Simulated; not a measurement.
Values are calculated unless marked as measured or tabulated.
Mc, configuration [Rn] 5f14 6d10 7s2 7p3 (a chosen configuration; the ground configuration is not known).

Level of theory: Dirac Kohn-Sham, revPBE, spin-unpolarised, spherical densities, finite nucleus; open shells fill j = l - 1/2 first; Fermi nuclear charge, rms radius 6.1 fm (estimated from 0.836 A^(1/3) + 0.57 fm) (a radial shooting solver on a logarithmic mesh with Libxc functionals).

Energy parts (eV):
total: -1387264.37
kinetic: 2045328.33
electron-nucleus: -3901717.56
Hartree: 489376.87
exchange-correlation: -20252.02

Orbitals (lengths in bohr, moments of r in powers of bohr; <r^-3> diverges for s and p1/2):
\begin{tabular}{lrrr}
orbital & occ. & eigenvalue (eV) & <r^-3> \\ \hline
1s1/2 & 2 & -205894.9 & - \\
2s1/2 & 2 & -42398.35 & - \\
2p1/2 & 2 & -41454.10 & - \\
2p3/2 & 4 & -28806.17 & 82240 \\
3s1/2 & 2 & -11433.83 & - \\
3p1/2 & 2 & -10942.18 & - \\
3p3/2 & 4 & -7869.820 & 22660 \\
3d3/2 & 4 & -7071.915 & 4114 \\
3d5/2 & 6 & -6566.089 & 2667 \\
4s1/2 & 2 & -3311.982 & - \\
4p1/2 & 2 & -3064.261 & - \\
4p3/2 & 4 & -2181.158 & 6732 \\
4d3/2 & 4 & -1790.597 & 1202 \\
4d5/2 & 6 & -1652.434 & 749.5 \\
4f5/2 & 6 & -1141.013 & 205.7 \\
4f7/2 & 8 & -1100.005 & 185.2 \\
5s1/2 & 2 & -883.6588 & - \\
5p1/2 & 2 & -770.3211 & - \\
5p3/2 & 4 & -512.7632 & 1958 \\
5d3/2 & 4 & -346.3228 & 318.9 \\
5d5/2 & 6 & -310.5821 & 194.6 \\
6s1/2 & 2 & -172.2666 & - \\
6p1/2 & 2 & -129.6103 & - \\
5f5/2 & 6 & -112.5122 & 41.12 \\
5f7/2 & 8 & -104.5785 & 36.39 \\
6p3/2 & 4 & -72.2388 & 407.9 \\
6d3/2 & 4 & -22.4750 & 45.40 \\
6d5/2 & 6 & -17.5965 & 25.78 \\
7s1/2 & 2 & -16.6560 & - \\
7p1/2 & 2 & -7.2970 & - \\
7p3/2 & 1 & -2.4716 & 25.27 \\
\end{tabular}

The highest occupied level is 7p3/2 at -2.472 eV. The electron density at the nucleus is 4.614e+07 e/bohr^3. The density falls to 0.001 e/bohr^3 at r = 4.68 bohr.

Timing: the calculation behind this took 0.29 s of wall time on one thread (processor not recorded).
